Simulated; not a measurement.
Reactions of C2H8NP (`CN(C)P`).

Calculated with an electronic-structure code (gas phase, PBE0-D4/def2-TZVP geometries, no zero-point term in ΔE). CCSD(T)/CBS adds triple-zeta CCSD(T) − MP2 to the extrapolated MP2 energy (def2 sets, frozen cores). This one scheme is used for every species. Functionals use def2-TZVPP. B3LYP here is the variant with VWN-RPA as its local correlation; programs differ in this. Triplets are unrestricted, without spin–orbit coupling. One conformer a species, not always the lowest.

```tsv
reaction	CCSD(T)/CBS(def2) (eV)
`CN(C)P` + `CCN[SiH3]` → `CCN([SiH3])P` + `CNC`	-0.05
`CN(C)P` → `[CH2]` (triplet) + `CNP`	4.32
`CN(C)P` + `CC(=O)[SiH2]N` → `N[SiH2]P` + `CC(=O)N(C)C`	-0.99
`CN(C)P` + `C#CC#CC` → `CC#CC#CC` + `CNP`	-0.44
`CN(C)P` + `[SiH2]1SS1` → `C[SiH]1SS1` + `CNP`	-0.76
`CN(C)P` + `O[SiH3]` → `[SiH3]OP` + `CNC`	?
`CN(C)P` + `OCS` → `OCSP` + `CNC`	?
```

(1) Fill in the missing values. (Best estimate.)

Largest T1 diagnostic: 0.014, for `CC(=O)[SiH2]N`.

Answers

(1) The program gave: `CN(C)P` + `O[SiH3]` → `[SiH3]OP` + `CNC`: -0.02 eV; `CN(C)P` + `OCS` → `OCSP` + `CNC`: -0.35 eV.

Wall-clock times of runs on species here: PBE0-D4/def2-TZVP vibrational analysis (15 runs), 1.9 s to 5.4 min each. They ran on 2 to 4 threads of various AMD EPYC, Arm Neoverse and Intel Xeon processors (where recorded), plus one NVIDIA H100 GPU for one of the runs. Some shared hosts and GPUs; development build.
